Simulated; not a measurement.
All-electron atom: No2+ in [Rn] 5f14 (the NIST ground configuration). All-electron calculation, scalar-relativistic Kohn-Sham, LDA (Slater exchange, Perdew-Wang correlation), spin-polarised, spherical densities, finite nucleus; Fermi nuclear charge, rms radius 5.9 fm (estimated from 0.836 A^(1/3) + 0.57 fm). Program: a radial shooting solver on a logarithmic mesh with Libxc functionals.

Radial electron density D(r) = 4 pi r^2 rho(r):

r (bohr)   D(r) (e/bohr)
0.0007631          28.21
0.0008813          33.46
0.001026           39.88
0.001185           46.85
0.001368           54.74
0.00158            63.56
0.00184            73.83
0.002125           84.37
0.002454           95.50
0.002857           107.6
0.003299           118.9
0.00381            129.6
0.004436           139.5
0.005123           146.8
0.005916           151.5
0.006832           153.1
0.007954           151.4
0.009186           147.0
0.01061            141.0
0.01235            135.0
0.01426            132.1
0.01647            134.2
0.01918            143.6
0.02215            159.0
0.02558            178.0
0.02954            195.6
0.03439            206.2
0.03971            204.6
0.04586            192.3
0.05339            174.8
0.06166            164.5
0.07121            168.0
0.0829             184.8
0.09574            200.5
0.1106             200.8
0.1277             180.6
0.1487             150.0
0.1717             133.0
0.1983             137.0
0.2308             150.7
0.2666             149.8
0.3079             126.0
0.3584             89.56
0.4139             64.37
0.478              55.71
0.5521             55.78
0.6427             53.54
0.7422             45.84
0.8572             35.98
0.9979             27.00
1.152              20.58
1.331              15.36
1.549              10.53
1.789              6.651
2.067              3.722
2.387              1.814
2.779             0.7186
3.209             0.2512
3.706            0.07333
4.314            0.01632
4.982           0.003236

D(r) has 5 maxima, at r = 0.00683, 0.0364, 0.103, 0.248, 0.561 bohr, and minima at 0.0146, 0.0642, 0.179, 0.502 bohr, inside which lie 1.81, 10.69, 30.28, 63.47 electrons.

Time and hardware: the calculation behind this took 0.33 s of wall time on one thread (processor not recorded).
